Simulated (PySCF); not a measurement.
C4H6BFO, SMILES C1CCC(=O)B1F.

Geometry: B3LYP-D3(BJ)/def2-SVP. This is a generated structure with no PubChem entry under its InChIKey; it may be hypothetical. Other conformers were not sampled.

Two levels are set side by side: TDA-PBE/def2-SVPD (PySCF) and TDA-PBE0/def2-SVPD (PySCF). Vertical, same geometry. The lowest singlet is HOMO→LUMO 100 % with PBE and HOMO→LUMO 98 % with the other functional; states are paired by order. Differences are taken from unrounded values.

```json
[
 {"quantity": "lowest singlet excitation (eV)", "TDA-PBE0": "2.46", "TDA-PBE": "2.10", "TDA-PBE minus TDA-PBE0": "-0.36"},
 {"quantity": "lowest triplet excitation (TDA) (eV)", "TDA-PBE0": "1.77", "TDA-PBE": "1.50", "TDA-PBE minus TDA-PBE0": "-0.28"}
]
```

A lower first singlet is the usual sign of a functional without exact exchange. Differences between two approximate levels are no errors against the true value.

Rough cost on one machine, each run with all the roots and properties that it gave: TDA-PBE0 against TDA-PBE about 2 times.
